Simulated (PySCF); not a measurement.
**Ionisation energy of Th⁸⁵⁺ by level of theory**

Th⁸⁵⁺ [He] 2s2 2p1 (2P) → Th⁸⁶⁺ [He] 2s2 (1S), as a difference of total energies. All numbers are calculated (PySCF 2.14, scalar relativity by spin-free X2C-1e, in an uncontracted even-tempered set (18 s from 71 bohr⁻², ratio 2.2; 13 p from 93 bohr⁻², ratio 2.2; 5 d from 340 bohr⁻², ratio 2.4; 5 f from 510 bohr⁻², ratio 2.4; 4 g from 760 bohr⁻², ratio 2.4)). Correlated levels: nothing frozen; virtual orbitals above 40 to 60 times the deepest correlated orbital energy dropped. The calculations carry no spin-orbit coupling.

| method | ionisation energy (eV) |
| --- | --- |
| UHF | 27376.3 |
| LDA | 27361.8 |
| PBE | 27378.9 |
| PBE0 | 27378.4 |
| r2SCAN | 27383.7 |
| BLYP | 27381.9 |
| MN15 | 27367.3 |
| MP2 (all electrons) | 27376.5 |
| SCS-MP2 (all electrons) | 27376.3 |

A first-order spin-orbit estimate (lowest level to lowest level, LS coupling) adds 2168.7 eV.

For this ion Breit and QED terms and the two-electron picture change, all absent here, outweigh the differences among the correlated methods.

First order in ζ underestimates the shift of j = l − 1/2 levels at high Z.

For comparison: 29970 ± 220 eV (theoretical estimate listed by NIST; NIST Atomic Spectra Database, ionization energies).
